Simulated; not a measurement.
Cl$_{2}$Zn, triplet, at a GFN2-xTB geometry (such geometries of metal compounds can be far from the true shape) (a higher spin typed on purpose: for a closed-shell molecule this is an excited state).

Input for the program:
Input:
```yaml
crystal:
  periodic: [false, false, false]
  atoms:
    - {symbol: Zn, position_ang: [0.26286815, 0.91445661, 0.50646119]}
    - {symbol: Cl, position_ang: [0.72550465, -0.58604969, -1.34253574]}
    - {symbol: Cl, position_ang: [-1.18938961, -1.02769727, 0.44878070]}
basis:
  gaussian:
    orbitals: 6-31G*
hamiltonian:
  xc: {name: wB97X}
magnetization: {spin_polarized: true, initial_magnetization: 2}
accuracy: high
```

Q: What <S^2> does WB97X/6-31G* give?

A: 2.007

Q: Estimate the number of basis functions that WB97X/6-31G* returns for this input.

A: 74

Q: Give the total energy at the level WB97X/6-31G*.

A: -2699.420940 Ha

Q: Roughly what does it cost on one core?

A: around 29 core-seconds (rough).
